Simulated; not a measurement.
Results of a calculation; reference values are marked as such.
Os3+, configuration [Xe] 4f14 5d3 6s2 (not the ground configuration). Code: a radial shooting solver on a logarithmic mesh with Libxc functionals. Model: Dirac Kohn-Sham, LDA (Slater exchange, Perdew-Wang correlation), spin-unpolarised, spherical densities, point nucleus; open shells fill j = l - 1/2 first.

Normalised radial functions P(r) = r R(r) (large component), r in bohr:

```
   r/bohr * 5p3/2, o 5d3/2, + 5d5/2 (the largest magnitude, 0.992, reaches the edge; | marks zero, & curves that meet)
  0.00161                             &
   0.0025                             &
 0.003913                             &
 0.006075                             &*
 0.009509                             & *
  0.01476                             &  *
  0.02311                             |&    *
  0.03588                             | &    *
  0.05616                             |   & *
   0.0872                           * |      &
   0.1365                   *         |      &
   0.2119                          * &|
   0.3317                  &          |              *
    0.515                       &     |    *
   0.8061      *                      |            +o
    1.252  *                          |                       +o
    1.959                   *         |                o+
    3.042                            *|     &
    4.761                             *&
    7.393                             &
```

5p3/2: eigenvalue -84.443 eV, 3 radial nodes at r = 0.0788, 0.227, 0.560 bohr, <r> = 1.17 bohr, 90 % of the charge inside 1.70 bohr. 5d3/2: eigenvalue -41.169 eV, 2 radial nodes at r = 0.201, 0.592 bohr, <r> = 1.52 bohr, 90 % of the charge inside 2.29 bohr. 5d5/2 (empty): eigenvalue -39.748 eV, 2 radial nodes at r = 0.206, 0.606 bohr, <r> = 1.56 bohr, 90 % of the charge inside 2.35 bohr.

Run time: the run behind this needed 0.2 s on one thread (processor not recorded).
